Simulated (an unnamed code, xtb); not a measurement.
Species: sum formula SiH2I, net charge 0, doublet state. It need not be the lowest isomer of its formula. SMILES: [SiH2]I

Atoms: Si1, I2, H3, H4. Bonds: Si1-I2, Si1-H3, Si1-H4.

Optimised bond lengths (Å) and angles (degrees) at several levels: GFN-FF with xtb; GFN1-xTB with xtb; wB97X-V/def2-TZVP with the unnamed code.

| coordinate | GFN-FF | GFN1-xTB | wB97X-V/def2-TZVP |
|---|---|---|---|
| Si1-I2 | 2.430 | 2.435 | [?] |
| Si1-H3 | 1.438 | 1.467 | [?] |
| I2-Si1-H3 | 87.5 | 110.0 | [?] |
| H3-Si1-H4 | 80.7 | 102.0 | [?] |

What belongs in the gaps?


- Si1-I2, wB97X-V/def2-TZVP: 2.427
- Si1-H3, wB97X-V/def2-TZVP: 1.485
- I2-Si1-H3, wB97X-V/def2-TZVP: 109.0
- H3-Si1-H4, wB97X-V/def2-TZVP: 110.6
